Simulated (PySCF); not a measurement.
Si(F)(Cl)2(OMe) (CH3Cl2FOSi), SMILES CO[Si](Cl)(F)Cl.

The structure is a stationary point at B3LYP-D3(BJ)/def2-SVP. One conformer was computed; it need not be the lowest.

Two levels are set side by side: TDDFT-PBE/def2-SVPD (PySCF) and TDDFT-PBE0/def2-SVPD (PySCF). Vertical, same geometry. The lowest singlet is HOMO→LUMO 99 % with PBE and HOMO→LUMO 96 % with the other functional; states are paired by order. Differences are taken from unrounded values.

| quantity | TDDFT-PBE0 | TDDFT-PBE | TDDFT-PBE minus TDDFT-PBE0 |
|---|---|---|---|
| lowest singlet excitation (eV) | 7.70 | 6.54 | -1.16 |
| lowest triplet excitation (TDA) (eV) | 7.37 | 6.36 | -1.02 |

A lower first singlet is the usual sign of a functional without exact exchange. Differences between two approximate levels are no errors against the true value.

Rough cost on one machine, each run with all the roots and properties that it gave: TDDFT-PBE0 against TDDFT-PBE about 4 times.
